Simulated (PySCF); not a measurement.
# Structure from NMR data

Molecular formula: C7H10Si. Simulated spectra:

¹H NMR (600 MHz, computed): δ 6.08 (m, 1H), 5.79 (m, 1H), 5.53 (m, 1H), 3.17 (m, 1H), 2.78 (m, 1H), 1.83 (s, 1H), 1.77 (m, 1H), 1.45 (d, 3H).

¹³C{¹H} NMR (computed): δ 140.8 (CH), 119.6 (CH2), 91.3 (C), 77.4 (CH), 26.0 (CH), 23.8 (C), 15.8 (CH3).

All values are calculated (PySCF 2.14.0 with density-fitted response routines): shieldings: GIAO PBE0/pcSseg-1, geometry: GFN2-xTB. A single conformation, averaged over atoms made equivalent by symmetry, fast rotation or ring inversion, relativity neglected, no solvent.

Scale: ¹H (31.72 ppm), ¹³C (186.93 ppm) against TMS (reference shieldings calculated alike).

Q: Propose a structure and justify it.

A: 
- Rings plus π bonds: 4 (1 ring in the answer).
- 7 carbon signals for 7 carbons: no two carbons are equivalent.
- Carbon types of the structure: 2 × C, 3 × CH, 1 × CH2, 1 × CH3, leaving 2 H on heteroatoms.
- δC 140.8: alkene CH; as expected for a trigonal carbon in a double bond.
- δC 119.6: terminal =CH2 carbon; the olefinic region.
- δC 91.3: alkyne carbon; sp carbons lie upfield of alkene carbons because the cylindrical π system leaves one tensor component strongly shielded.
- δC 77.4: terminal alkyne carbon; sp carbons lie upfield of alkene carbons because the cylindrical π system leaves one tensor component strongly shielded.
- δC 26.0, 23.8: three-membered-ring carbon; carbons of three-membered rings are unusually shielded.
- δH 6.08, 5.53: hydrogen on a terminal =CH2 carbon; attached to an sp2 carbon and in the plane of the double bond.
- δH 1.83: hydrogen on a terminal alkyne carbon; it lies on the axis of the triple bond, in its shielding cone.

The compound is SMILES C#C[C@@]1(C=C)[SiH2][C@@H]1C.

The shifts were computed for this structure.

Shifts are as computed. Against solution values, carbons near 30 ppm lie about +3 ppm off and those near 130 ppm about +5 ppm. Of 1211 compounds with measured shifts, 218 miss one by over three times the rms of a fit or turn the order of signals round; such compounds aren't used in these exercises. Multiplicities follow the n + 1 count of equivalent neighbours, as no J values were calculated; m marks all less simple cases, F and P coupling included.

Run time: the PBE0/pcSseg-1 NMR shielding run behind this (18 atoms in its input) needed 57 s of wall time on one thread of Arm Neoverse N1, with a peak memory of 0.86 GiB. The host was shared with other jobs, which can slow a run.
